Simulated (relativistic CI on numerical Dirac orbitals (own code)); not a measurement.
Calculated at this level of theory: Dirac-Coulomb-Breit CI, KLI orbitals optimised for each configuration, a model potential for QED, unscaled Slater integrals (own radial code, finite nucleus).

Configurations in the expansion (outside the closed core [Kr]): 4d10.4f14.5s, 4d10.4f14.5p, 4d10.4f13.5s2, 4d10.4f14.5d, 4d10.4f12.5s.5p2, 4d10.4f13.5s.5p, 4d10.4f12.5s2.5p, 4d10.4f14.5f, 4d10.4f13.5p2, 4d10.4f14.5g, 4d10.4f12.5s.5d2, 4d10.4f12.5s2.5d, 4d10.4f13.5p.5d, 4d10.4f13.5s.5d, 4d10.4f14.6s, 4d10.4f12.5s.5p.5d, 4d10.4f12.5s2.5f, 4d10.4f12.5s.5f2, 4d10.4f13.5d2, 4d10.4f13.5p.5f, 4d10.4f14.6p, 4d9.4f14.5s2, 4d10.4f13.5s.5f, 4d10.4f13.5s.6s, 4d9.4f13.5s2.5p, 4d10.4f12.5s.5p.5f, 4d10.4f12.5s2.5g, 4d10.4f14.6d, 4d10.4f13.5s.6p, 4d9.4f14.5s.5p, 4d10.4f14.6f, 4d9.4f13.5s.5p2, 4d10.4f14.7s, 4d10.4f13.5s.5g, 4d10.4f12.5s.5p.5g, 4d10.4f13.5s.6d. Levels of other configurations are missing.

At this charge transitions that keep the count of f electrons are usually good to a few per cent. Levels that differ in their count of f electrons can be misplaced by several ten thousand cm⁻¹, since the correlation energy of f electrons is missing or only estimated; rates across such gaps can be off by orders of magnitude.

Outline of the computed level scheme of Rn XXVI. Lowest level of each configuration: 4d10.4f14.5s 2S_1/2 at 0.000 eV; 4d10.4f14.5p 2P°_1/2 at 56.795 eV; 4d10.4f13.5s2 2F°_7/2 at 79.457 eV; 4d10.4f13.5s.5p 4D_7/2 at 129.601 eV; 4d10.4f14.5d 2D_3/2 at 189.736 eV; 4d10.4f13.5p2 2F°_7/2 at 193.295 eV; 4d10.4f12.5s2.5p 4G°_11/2 at 216.531 eV.

Some strong electric-dipole decays among the lowest 45 levels: 4d10.4f14.5d 2D_3/2 → 4d10.4f14.5p 2P°_1/2 (3.6e+11 s⁻¹); 4d10.4f13.5s.5p 2F_5/2 → 4d10.4f13.5s2 2F°_5/2 (2.9e+11 s⁻¹); 4d10.4f13.5s.5p 2F_7/2 → 4d10.4f13.5s2 2F°_7/2 (2.9e+11 s⁻¹); 4d10.4f13.5s.5p 2G_7/2 → 4d10.4f13.5s2 2F°_5/2 (2.7e+11 s⁻¹); 4d10.4f13.5s.5p 2G_9/2 → 4d10.4f13.5s2 2F°_7/2 (2.6e+11 s⁻¹); 4d10.4f14.5d 2D_5/2 → 4d10.4f14.5p 2P°_3/2 (2.3e+11 s⁻¹); 4d10.4f13.5s.5p 2D_3/2 → 4d10.4f13.5s2 2F°_5/2 (2.1e+11 s⁻¹); 4d10.4f13.5s.5p 2D_5/2 → 4d10.4f13.5s2 2F°_7/2 (2.1e+11 s⁻¹).

LS names give the leading component of a level, which can be under half, so a name can repeat, a term be missing and a line seem to break the LS rules.

Time and hardware: the calculation behind this took 21 s on one thread (processor not recorded).
